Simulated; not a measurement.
`CC[O][Zn][Cl]` + HBr → `[Cl][Zn][Br]` + `CCO` at 500 K and 1 bar (ligand exchange at a Zn–O bond).

Isolated molecules relaxed with PBE0-D4/def2-TZVP; ΔE leaves out vibrations. CCSD(T)/CBS adds triple-zeta CCSD(T) − MP2 to the extrapolated MP2 energy (def2 sets, frozen cores). For Br outer-core shells are correlated without core-valence functions, which leaves a few kJ/mol of doubt a bond. Scalar relativity is left out up to krypton. Each species was taken in one conformer, which may not be the lowest.

```csv
species,CCSD(T)/CBS energy (Eh),H − E (kJ/mol),S (J/(mol·K))
`CC[O][Zn][Cl]`,-2392.51110,231.2,425.1
HBr,-2573.91920,30.5,213.7
`[Cl][Zn][Br]`,-4811.59312,32.1,324.9
`CCO`,-154.88256,240.4,310.3
```

H − E and S are ideal-gas, rigid-rotor, harmonic terms from PBE0-D4/def2-TZVP, for one conformer and one mirror image of each species. 1 Eh = 2625.50 kJ/mol, R = 8.31446 J/(mol·K).

Task: By hand: ΔE, ΔH, ΔS and ΔG.

Result: ΔE = (-4811.59312) + (-154.88256) − (-2392.51110) − (-2573.91920) = -0.04538 Eh = -119.1 kJ/mol. Δ(H − E) = 32.1 + 240.4 − 231.2 − 30.5 = 10.8, so ΔH = -108.3 kJ/mol. ΔS = 324.9 + 310.3 − 425.1 − 213.7 = -3.6 J/(mol·K). ΔG = -108.3 − 500 × (-3.6)/1000 = -106.5 kJ/mol.

Task: By hand: the equilibrium constant, and the temperature at which ΔG would vanish if ΔH and ΔS stayed fixed.

Result: log₁₀ K = −ΔG/(RT ln 10) = 11.1. ΔG = 0 at ΔH/ΔS = 30083 K, far beyond where these terms or the molecules hold.

The number of gas molecules stays the same, so ΔS is small and ΔH decides. A doubt of 5 kJ/mol in ΔE shifts log₁₀ K by 0.5 here. Other conformers and mirror images would add mixing entropy, several J/(mol·K) or more a flexible species. Modes under 60 cm⁻¹, often nearly free rotors, make the harmonic entropy too high. These are equilibria of isolated gas molecules and say nothing of rates. Largest T1 diagnostic: 0.015 (customary marks: 0.02 for closed shells, 0.045 for open ones).

Wall-clock times of runs on species here (2 to 10 atoms): PBE0-D4/def2-TZVP relaxation (4 runs), 2.5 to 59 s each; PBE0-D4/def2-TZVP vibrational analysis (4 runs), 3.5 s to 3.3 min each. They ran on 2 to 4 threads of various AMD EPYC and Arm Neoverse processors (where recorded). Some hosts were shared with other jobs. The program was a development build.
